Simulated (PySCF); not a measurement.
This PySCF input asks for the NMR shieldings of SMILES CC#CC[Si@@H](Br)CC, C$_{6}$H$_{11}$BrSi; the geometry comes from GFN2-xTB.

```python
import basis_set_exchange as bse
import numpy as np
from pyscf import gto, dft
from pyscf.prop import nmr

atoms = """
C    -3.464211    0.884322    0.108454
C    -2.277646    0.272672   -0.451565
C    -1.309936   -0.231743   -0.947228
C    -0.125719   -0.842512   -1.507472
Si    1.041184   -1.476110   -0.139670
Br    2.845605   -2.269636   -1.205271
C     1.621013   -0.095364    1.027565
C     2.230798    1.098563    0.296537
H    -3.848401    1.645162   -0.571262
H    -4.234566    0.128768    0.262902
H    -3.232075    1.351442    1.065850
H    -0.422582   -1.670740   -2.156900
H     0.391741   -0.111927   -2.136912
H     0.491759   -2.623312    0.576942
H     2.355038   -0.498704    1.728427
H     0.773368    0.243630    1.624930
H     2.602218    1.832508    1.009192
H     3.065234    0.786868   -0.329904
H     1.487373    1.585363   -0.331900
"""
names = dict.fromkeys(["C", "Si", "Br", "H"], "pcSseg-1")
basis = {el: gto.basis.parse(bse.get_basis(n, elements=[el], fmt="nwchem")) for el, n in names.items()}
mol = gto.M(atom=atoms, basis=basis, charge=0, verbose=0)
mf = dft.RKS(mol, xc="PBE0")
mf.grids.level = 2
mf.grids.alignment = dft.numint.BLKSIZE   # the property module wants whole blocks of grid points
mf.conv_tol = 1e-9
mf.kernel()

calc = nmr.RKS(mf)   # GIAO
C = mf.mo_coeff
Co = C[:, mf.mo_occ > 0]
resp = mf.gen_response(singlet=True, hermi=2)
def vind(x):   # induced exchange potential for any number of trial vectors
    d = np.einsum("pi,xij,qj->xpq", C, 2 * x.reshape(-1, C.shape[1], Co.shape[1]), Co, optimize=True)
    return np.einsum("xpq,pi,qj->xij", resp(d - d.transpose(0, 2, 1)), C, Co, optimize=True).ravel()
mo1, _ = nmr.rhf.solve_mo1(calc, with_cphf=vind)
sigma = calc.kernel(mo1)
for i, s in enumerate(sigma):   # ppm
    print("%2d %-2s %9.2f" % (i, mol.atom_pure_symbol(i), np.trace(s) / 3))
```

Task: Give the expected output.

Result: 
```
 0 C     182.15
 1 C     104.55
 2 C     108.09
 3 C     178.31
 4 Si    337.29
 5 Br   2719.31
 6 C     175.19
 7 C     179.67
 8 H      29.71
 9 H      29.75
10 H      29.80
11 H      29.53
12 H      29.50
13 H      26.35
14 H      30.76
15 H      30.45
16 H      30.42
17 H      30.36
18 H      30.73
```

These numbers come from an equivalent density-fitted implementation of the same equations, which agrees with the script to about 0.01 ppm for H and up to a few tenths of a ppm for heavy atoms, so last digits may differ.

Relativistic effects, spin–orbit coupling among them, are left out; they matter for Br and for the light atoms bonded to it.

Size and cost of the density-fitted run: 222 basis functions, 110 s wall time on 1 thread of an Arm Neoverse N1, shared host; peak memory 1.1 GiB.
